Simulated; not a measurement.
Values are calculated unless marked as measured or tabulated.
Mc I, configuration [Rn] 5f14 6d10 7s2 7p3 (a chosen configuration; the ground configuration is not known). Code: a radial shooting solver on a logarithmic mesh with Libxc functionals. Model: scalar-relativistic Kohn-Sham, BLYP, spin-polarised, spherical densities, finite nucleus; open shells are filled with parallel spins first (spin-orbit coupling, left out, can overturn this in heavy ions); Fermi nuclear charge, rms radius 6.1 fm (estimated from 0.836 A^(1/3) + 0.57 fm).

Radial electron density D(r) = 4 pi r^2 rho(r):

r (bohr),D(r) (e/bohr),spin D(r)
0.002198,145.7,-0.000133
0.002579,158.6,-0.0000614
0.003027,169.9,0.0000633
0.003552,178.8,0.000266
0.004168,184.3,0.000579
0.004892,185.8,0.00105
0.005787,182.8,0.00177
0.006791,176.0,0.00274
0.007969,167.0,0.00406
0.009352,158.1,0.00578
0.01097,152.7,0.00788
0.01288,154.3,0.0103
0.01511,165.1,0.0126
0.01788,186.1,0.0145
0.02098,211.0,0.0150
0.02462,233.1,0.0133
0.02889,243.6,0.00925
0.0339,237.6,0.00338
0.03979,218.3,-0.00204
0.04707,197.4,-0.00351
0.05523,192.8,0.00193
0.06481,209.0,0.0128
0.07606,233.7,0.0221
0.08926,243.3,0.0211
0.1047,223.6,0.00877
0.1239,186.4,-0.00169
0.1454,167.3,0.00792
0.1706,176.9,0.0315
0.2002,191.2,0.0389
0.235,176.8,0.0155
0.2758,133.2,-0.00169
0.3262,91.41,0.0329
0.3828,79.06,0.0788
0.4492,82.27,0.0583
0.5272,78.69,-0.00575
0.6186,63.43,0.00989
0.726,46.23,0.133
0.852,34.18,0.216
1.008,26.25,0.118
1.183,20.23,-0.0469
1.388,14.72,-0.0413
1.629,10.08,0.247
1.911,6.600,0.698
2.243,4.207,1.08
2.653,2.590,1.21
3.114,1.617,1.09
3.654,0.9766,0.810
4.288,0.5450,0.503
5.032,0.2679,0.260
5.905,0.1115,0.110
6.985,0.03592,0.0358
8.197,0.009662,0.00966
9.619,0.001999,0.00200
11.29,0.0003058,0.000306

D(r) has 5 maxima, at r = 0.00478, 0.0296, 0.0871, 0.203, 0.468 bohr, and minima at 0.0115, 0.0526, 0.148, 0.386 bohr, inside which lie 1.76, 10.40, 30.19, 62.90 electrons.

Timing: the calculation behind this took 0.38 s on one thread of Arm Neoverse V2. The host was shared with other jobs, which can slow a run.
